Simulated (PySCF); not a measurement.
Spinor energies of Ra⁶¹⁺ (radium, charge +61)

Start: [Ar] 3d9; 3d3/2 filled at m_j = -3/2, -1/2, +1/2, +3/2; 3d5/2 filled at m_j = -3/2, -1/2, +1/2, +3/2, +5/2. Calculated with PySCF 2.14 in an even-tempered Gaussian basis (15 s from 19 bohr⁻², ratio 2.8; 13 p from 25 bohr⁻², ratio 2.8; 8 d from 25 bohr⁻², ratio 2.8; 3 f from 90 bohr⁻², ratio 3): generalised Hartree-Fock with the X2C-1e Hamiltonian and a Gaussian nucleus; one run each with spin-orbit coupling (SO) switched off, then screened by Boettger's factors.

```json
{"spinor shell": "1s1/2", "electrons": "2", "ε, spin-free (eV)": "-108457.8", "ε, screened SO (eV)": "-108400.0", "weight of nominal j (screened SO)": "1.000", "rms radius, screened SO (bohr)": "0.0163"}
{"spinor shell": "2s1/2", "electrons": "2", "ε, spin-free (eV)": "-23191.9", "ε, screened SO (eV)": "-23173.6", "weight of nominal j (screened SO)": "1.000", "rms radius, screened SO (bohr)": "0.0659"}
{"spinor shell": "2p1/2", "electrons": "2", "ε, spin-free (eV)": "-20188.3", "ε, screened SO (eV)": "-22456.7", "weight of nominal j (screened SO)": "1.000", "rms radius, screened SO (bohr)": "0.0554"}
{"spinor shell": "2p3/2", "electrons": "4", "ε, spin-free (eV)": "-20188.3", "ε, screened SO (eV)": "-19353.5", "weight of nominal j (screened SO)": "1.000", "rms radius, screened SO (bohr)": "0.0643"}
{"spinor shell": "3s1/2", "electrons": "2", "ε, spin-free (eV)": "-8432.4", "ε, screened SO (eV)": "-8427.2", "weight of nominal j (screened SO)": "1.000", "rms radius, screened SO (bohr)": "0.165"}
{"spinor shell": "3p1/2", "electrons": "2", "ε, spin-free (eV)": "-7561.8", "ε, screened SO (eV)": "-8117.8", "weight of nominal j (screened SO)": "1.000", "rms radius, screened SO (bohr)": "0.157"}
{"spinor shell": "3p3/2", "electrons": "4", "ε, spin-free (eV)": "-7561.8", "ε, screened SO (eV)": "-7351.9", "weight of nominal j (screened SO)": "1.000", "rms radius, screened SO (bohr)": "0.174"}
{"spinor shell": "3d3/2", "electrons": "4", "ε, spin-free (eV)": "-6797.2", "ε, screened SO (eV)": "-6892.1", "weight of nominal j (screened SO)": "0.999", "rms radius, screened SO (bohr)": "0.149"}
{"spinor shell": "3d5/2", "electrons": "5", "ε, spin-free (eV)": "-6797.2", "ε, screened SO (eV)": "-6731.5", "weight of nominal j (screened SO)": "0.999", "rms radius, screened SO (bohr)": "0.153"}
```

| quantity | spin-free | screened SO |
| --- | --- | --- |
| E (hartree) | -21648.72845 | -21710.06872 |
| M_J | 5/2 | 5/2 |
| ⟨J²⟩ | 8.750 | 8.750 |
| ⟨L²⟩ | 6.000 | 6.136 |
| ⟨S²⟩ | 0.750 | 0.886 |

Each row is a mean over spinors that exchange with the open shell spreads, by up to 32.949 eV (3p3/2).

Breit and QED terms are absent; they matter most for the inner s and p1/2 levels.

Densities and radii are taken from the X2C orbitals without a picture-change correction, which distorts them close to the nucleus.

Without spin-orbit coupling the j labels of p, d and f shells carry no meaning; the spin-free column gives the mean over the occupied spinors of each nl shell.
